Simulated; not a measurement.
Results of a calculation; reference values are marked as such.
Hs11+, 97 electrons, occupied as [Rn] 5f11.

Code: a radial shooting solver on a logarithmic mesh with Libxc functionals. Model: Dirac Kohn-Sham, BLYP, spin-unpolarised, spherical densities, finite nucleus; open shells are shared between the two j in proportion to 2j + 1; Fermi nuclear charge, rms radius 5.97 fm (estimated from 0.836 A^(1/3) + 0.57 fm).

Energy parts (eV):
part                       energy
total                 -1165433.41
kinetic                1600577.22
electron-nucleus      -3150805.89
Hartree                 402398.79
exchange-correlation    -17603.54

Orbitals (lengths in bohr, moments of r in powers of bohr; r(90%) holds 90 % of the orbital's charge):
| orbital | occ. | eigenvalue (eV) | r(90%) |
|---|---|---|---|
| 1s1/2 | 2 | -173675.6 | 0.0199 |
| 2s1/2 | 2 | -34817.07 | 0.0695 |
| 2p1/2 | 2 | -33869.29 | 0.0589 |
| 2p3/2 | 4 | -25035.98 | 0.0759 |
| 3s1/2 | 2 | -9366.466 | 0.169 |
| 3p1/2 | 2 | -8908.107 | 0.161 |
| 3p3/2 | 4 | -6790.426 | 0.192 |
| 3d3/2 | 4 | -6070.727 | 0.171 |
| 3d5/2 | 6 | -5692.369 | 0.179 |
| 4s1/2 | 2 | -2749.649 | 0.351 |
| 4p1/2 | 2 | -2528.413 | 0.349 |
| 4p3/2 | 4 | -1933.718 | 0.407 |
| 4d3/2 | 4 | -1587.818 | 0.405 |
| 4d5/2 | 6 | -1488.064 | 0.420 |
| 4f5/2 | 6 | -1033.256 | 0.405 |
| 4f7/2 | 8 | -1004.343 | 0.412 |
| 5s1/2 | 2 | -821.3027 | 0.685 |
| 5p1/2 | 2 | -724.4842 | 0.704 |
| 5p3/2 | 4 | -557.7635 | 0.819 |
| 5d3/2 | 4 | -415.7013 | 0.885 |
| 5d5/2 | 6 | -391.1887 | 0.920 |
| 6s1/2 | 2 | -275.0059 | 1.36 |
| 6p1/2 | 2 | -239.6486 | 1.45 |
| 5f5/2 | 4.71429 | -224.6038 | 1.11 |
| 5f7/2 | 6.28571 | -219.5173 | 1.13 |
| 6p3/2 | 4 | -200.5144 | 1.68 |

The highest occupied level is 6p3/2 at -200.51 eV. Summed over all electrons, <r^2> = 28.15 bohr^2, which gives a Langevin (diamagnetic) susceptibility term of -22.3 x 10^-6 cm^3/mol. The density falls to 0.001 e/bohr^3 at r = 2.43 bohr. The electron density at the nucleus is 2.461e+07 e/bohr^3. For comparison, the ionisation energy in NIST's Atomic Spectra Database is 227 eV (theoretical). In exact Kohn-Sham theory the highest level is minus the ionisation energy, but local and semilocal functionals leave it too shallow, through self-interaction and a potential that decays too fast; potentials with the right tail come closer.

Beside tabulated values, note that spin-unpolarised runs miss the spin-polarisation part of the exchange energy of open shells.

The calculation behind this took 0.17 s on one thread (processor not recorded).
